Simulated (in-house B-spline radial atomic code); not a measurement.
Ionisation energies along the 42-electron series, configuration [Kr] 4d6, as differences of self-consistent energies. NIST's values go from ground level to ground level; the uncertainty of those that are theory runs from under 0.1 % in few-electron ions to several per cent in heavy many-electron ones. Computed with an all-electron radial atomic-structure program (B-spline basis): non-relativistic Hartree-Fock, average of the configuration, point nuclei.

For ions that NIST doesn't list, the configuration is carried over from the isoelectronic series.

This level leaves out relativity, spin-orbit splitting included, which matters for heavy ions.

```tsv
ion	configuration after	ionisation energy (eV)	IE/(q+1)² (eV)	-ε less Coulomb ΔSCF (eV)
Cn70+	[Kr] 4d5	5236.4	1.0388	1.3715
Fl72+	[Kr] 4d5	?	?	?
Mc73+	[Kr] 4d5	?	?	?
Lv74+	[Kr] 4d5	5790.0	1.0293	1.3773
Ts75+	[Kr] 4d5	5932.7	1.0271	1.3787
Og76+	[Kr] 4d5	6077.0	1.025	1.3801
```

Task: Fill in the row of Fl72+.

Result: ionisation energy (eV): 5509.8; IE/(q+1)² (eV): 1.0339; -ε less Coulomb ΔSCF (eV): 1.3745.

Task: Fill in the row of Mc73+.

Result: ionisation energy (eV): 5649.1; IE/(q+1)² (eV): 1.0316; -ε less Coulomb ΔSCF (eV): 1.3759.

Timing: 12 timed runs behind this needed 0.04 to 0.15 s of wall time each (median 0.07 s), on one thread (processor not recorded).
